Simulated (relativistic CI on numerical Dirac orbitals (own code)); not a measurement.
**One change at a time: Rg XLIV**

Base calculation: Dirac-Coulomb-Breit CI, separate exchange-only KLI orbitals for each configuration, QED by a radiative potential, unscaled Slater integrals.

Configurations in the expansion (outside the closed core [Kr] 4d10): 4f¹⁴5s²5p⁶, 4f¹⁴5s²5p⁵5d, 4f¹⁴5s²5p⁵5f, 4f¹⁴5s5p⁶5d, 4f¹⁴5s²5p⁵5g, 4f¹⁴5s5p⁶5f, 4f¹⁴5s²5p⁵6s, 4f¹⁴5s5p⁶5g, 4f¹⁴5s²5p⁵6p, 4f¹⁴5s²5p⁵6d, 4f¹⁴5s5p⁶6s, 4f¹³5s²5p⁶5d, 4f¹⁴5s²5p⁵6f, 4f¹⁴5s5p⁶6p, 4f¹⁴5p⁶5d5f, 4f¹⁴5p⁶5d², 4f¹⁴5p⁵5d³, 4f¹⁴5p⁵5d²5f, 4f¹⁴5p⁵5d²5g, 4f¹⁴5p⁵5d²6s, 4f¹⁴5p⁶5f², 4f¹⁴5p⁵5d5f², 4f¹⁴5p⁵5f³, 4f¹⁴5p⁵5f²5g, 4f¹⁴5p⁵5f²6s, 4f¹⁴5p⁶5g², 4f¹⁴5p⁵5d5g², 4f¹⁴5p⁵5f5g², 4f¹⁴5p⁵5g³, 4f¹⁴5p⁵5g²6s. Double excitations out of closed p, d and f shells are left out; levels of such configurations are missing from the list, as are those of other unlisted configurations, and high levels can miss mixing partners. These lack a partner that the ground configuration has and come out too high: 4f¹⁴5s²5p⁵6p, 4f¹⁴5s²5p⁵6d, 4f¹³5s²5p⁶5d, 4f¹⁴5s²5p⁵6f.

Variants: (1) one mean potential for all configurations; (2) non-relativistic limit. Shifts of the energy above 4f¹⁴5s²5p⁶ ¹S0, in eV, for the lowest level and the first level of each name with at least 55 % of one term (blank where a level changes its place among those of its configuration and J or its character, or is not in the variant):

| Level | Base | Δ(1) | Δ(2) |
| --- | --- | --- | --- |
| 4f¹⁴5s²5p⁶ ¹S0 | 0.000 | 0.000 | 0.000 |
| 4f¹⁴5s²5p⁵5d ³P°0 | 157.860 | -0.163 | -11.604 |
| 4f¹⁴5s²5p⁵5d ³P°1 | 162.960 | -0.163 | -16.704 |
| 4f¹⁴5s²5p⁵5d ³F°4 | 201.488 | -0.160 | -52.211 |
| 4f¹⁴5s²5p⁵5d ³D°3 | 208.379 | -0.161 | -52.156 |
| 4f¹⁴5s²5p⁵5d ¹P°1 | 224.943 | -0.160 |  |
| 4f¹⁴5s²5p⁵5d ³F°2 | 406.956 | -0.150 |  |
| 4f¹⁴5s²5p⁵5f ³D1 | 410.035 | -0.329 | -50.879 |
| 4f¹⁴5s²5p⁵5f ³D2 | 414.962 | -0.329 | -55.806 |
| 4f¹⁴5s²5p⁵5f ³G4 | 415.883 | -0.331 | -56.483 |
| 4f¹⁴5s²5p⁵5f ³G5 | 424.403 | -0.329 | -65.004 |
| 4f¹⁴5s²5p⁵5f ³F4 | 430.362 | -0.329 |  |
| 4f¹⁴5s²5p⁵5f ¹D2 | 433.506 | -0.328 |  |
| 4f¹⁴5s²5p⁵6s ³P°2 | 505.743 | -0.507 | +105.468 |
| 4f¹⁴5s²5p⁵6s ¹P°1 | 508.089 | -0.499 |  |
| 4f¹⁴5s5p⁶5d ³D1 | 530.195 | -0.269 | -284.757 |
| 4f¹⁴5s5p⁶5d ³D2 | 532.488 | -0.269 | -287.050 |
| 4f¹⁴5s5p⁶5d ³D3 | 568.709 | -0.252 | -323.271 |
| 4f¹⁴5s5p⁶5d ¹D2 | 575.089 | -0.256 | -318.571 |
| 4f¹⁴5s²5p⁵5g ³F°2 | 624.690 | -0.596 | -55.740 |
| 4f¹⁴5s²5p⁵5g ³F°3 | 627.782 | -0.595 | -58.833 |
| 4f¹⁴5s²5p⁵5g ³H°5 | 628.603 | -0.597 | -59.209 |

At this charge energies of transitions that change n are usually good to better than 1 %, and those within a shell (Δn = 0) to a few per cent.

Ionisation energy from the two ground configurations alone: base 1771.51 eV.

LS names give the leading component of a level, which can be under half, so a name can repeat, a term be missing and a line seem to break the LS rules.

Timing: 3 timed runs behind this took 4.5 to 7.5 s of wall time each, on one thread of Arm Neoverse V1. The hosts were shared, so the times are rough.
